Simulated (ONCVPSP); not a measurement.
# Cm: variants of one ONCV potential

Base potential:

```
Element                 : Cm (Z = 96)
Generator               : ONCVPSP 4.0.1
Type                    : optimised norm-conserving Vanderbilt (ONCV)
Functional              : PBE
Relativity              : scalar-relativistic
Frozen core             : [Xe] 4f14 5d10
Valence charge          : 18
Reference configuration : 5f7 6s2 6p6 6d1 7s2
Partial waves           : 6s+7s: rc 2.25 bohr, ncon 4, nbas 8, qcut 4.1 1/bohr, 2 projectors; 6p: rc 1.80 bohr, ncon 4, nbas 7, qcut 4.8 1/bohr, 3 projectors, debl 1.8 Ha; 6d: rc 3.95 bohr, ncon 5, nbas 10, qcut 3.6 1/bohr, 2 projectors, debl 1.6 Ha; 5f: rc 1.00 bohr, ncon 3, nbas 6, qcut 10.4 1/bohr, 2 projectors, debl 3.5 Ha
Local potential         : polynomial inside 0.85 bohr (lpopt 5, dvloc0 4 Ha)
Core correction         : none
```

All-electron outer shells of the reference configuration (PBE, scalar-relativistic, ld1.x):

```
shell  level (eV)  outermost node (bohr)  outermost maximum (bohr)
   5d     -121.04                   0.40                      0.73
   6s      -56.05                   0.72                      1.23
   6p      -25.95                   0.82                      1.49
   5f       -6.80                   0.40                      0.91
   7s       -4.53                   1.60                      3.23
   6d       -2.01                   0.98                      2.25
```

Cutoffs, loose and tight: the cutoffs (Ha) at which the residual kinetic energy of the hardest occupied pseudo-wave falls to 1 and 0.1 mHa per electron. They do not see the model core or the augmentation charge, which bear on the density cutoff. Test errors are all-electron minus pseudo excitation energies from the reference, over the configurations 5f7 6s2 6p6 6d1 7s1; 5f7 6s2 6p6 6d1 7s0; 5f7 6s2 6p6 6d0 7s0; 5f7 6s2 6p6 6d1 7s0 7p2. A dash means not determined; rows that change the core or the reference have their own tests. The largest error is taken over the tests solved by every variant that gives reliable tests at all: 5f7 6s2 6p6 6d1 7s0; 5f7 6s2 6p6 6d1 7s0 7p2; 5f7 6s2 6p6 6d1 7s1.

A true bound ghost makes a file unfit for plane-wave use even where its test errors are small: the radial tests pick states by their node count and pass the ghost by.

| change | outcome | cutoff, loose | cutoff, tight | bound ghosts | GHOST(+) flags above zero | largest test error (meV) |
| --- | --- | --- | --- | --- | --- | --- |
| base | generated | 140 Ha | 222 Ha | s, p, d | s, f | -19 |
| p: nbas 9 | generated | 140 Ha | 222 Ha | s, p, d | s, f | -19 |
| f: rc 0.88 | generated | 192 Ha | 310 Ha | s, p, d | s, f | -19 |
| local potential polynomial inside 0.65 bohr (lpopt 5, dvloc0 0 Ha) | generated | 140 Ha | 222 Ha | s, p, d | p, d, f | -19 |
| core correction Teter function, fcfact 5.5, rcfact 1 | generated | 140 Ha | 222 Ha | s, p, d | s, f | -21 |

Problem. What comes out with this change to the base: all radii scaled by about 0.78 (s 1.76, p 1.40, d 3.08, f 0.78 bohr); local potential polynomial inside 0.66 bohr (lpopt 5, dvloc0 4 Ha)?

Solution. outcome: generated; bound ghosts: s, p, d; GHOST(+) flags above zero: p, f; largest test error (meV): -12.

Problem. What comes out with this change to the base: core [Xe] 4f14 5d10 5f7, valence charge 11; reference 6s2 6p6 6d1; waves now 6s: rc 2.05 bohr, ncon 4, nbas 7, qcut 4.5 1/bohr, 2 projectors, debl 2.2 Ha; 6p: rc 2.05 bohr, ncon 3, nbas 7, qcut 7.6 1/bohr, 2 projectors, debl 2 Ha; 6d: rc 3.60 bohr, ncon 4, nbas 8, qcut 3.5 1/bohr, 2 projectors, debl 1.1 Ha; local potential polynomial inside 1.70 bohr (lpopt 1, dvloc0 0 Ha)?

Solution. outcome: generated, projector energies reset by the program; cutoff, loose: 18 Ha; cutoff, tight: 28 Ha; bound ghosts: none; GHOST(+) flags above zero: none; largest test error (meV): +76.

Timing: 7 timed runs behind this took 6.7 to 9.7 s of wall time each (median 8.8 s), on one thread (processor not recorded).
